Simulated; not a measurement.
Sg II, configuration [Hg] 5f14 6p5.75 6d3.25 7s2 (fractional occupations, a model configuration). Method: Dirac Kohn-Sham, LDA (Slater exchange, Perdew-Wang correlation), spin-unpolarised, spherical densities, point nucleus; open shells fill j = l - 1/2 first; computed with a radial shooting solver on a logarithmic mesh with Libxc functionals.

Normalised radial functions P(r) = r R(r) (large component), r in bohr:

| r | 6s1/2 |
|---|---|
| 0.0004731 | 0.0794 |
| 0.0007645 | 0.1030 |
| 0.001236 | 0.1299 |
| 0.001981 | 0.1555 |
| 0.003201 | 0.1710 |
| 0.005173 | 0.1572 |
| 0.00836 | 0.0873 |
| 0.01351 | -0.0541 |
| 0.02166 | -0.2116 |
| 0.035 | -0.2098 |
| 0.05657 | 0.1113 |
| 0.09142 | 0.3338 |
| 0.1477 | -0.2096 |
| 0.2388 | -0.3222 |
| 0.3828 | 0.6234 |
| 0.6186 | -0.1610 |
| 0.9997 | -1.1779 |
| 1.616 | -0.5410 |
| 2.611 | -0.0588 |
| 4.186 | -0.0011 |
| 6.765 | 0.0000 |
| 10.93 | 0.0000 |

6s1/2: eigenvalue -99.745 eV, 5 radial nodes at r = 0.0115, 0.0496, 0.129, 0.280, 0.590 bohr, <r> = 1.08 bohr, 90 % of the charge inside 1.53 bohr.

Cost: the calculation behind this needed 0.28 s of wall time on one thread (processor not recorded).
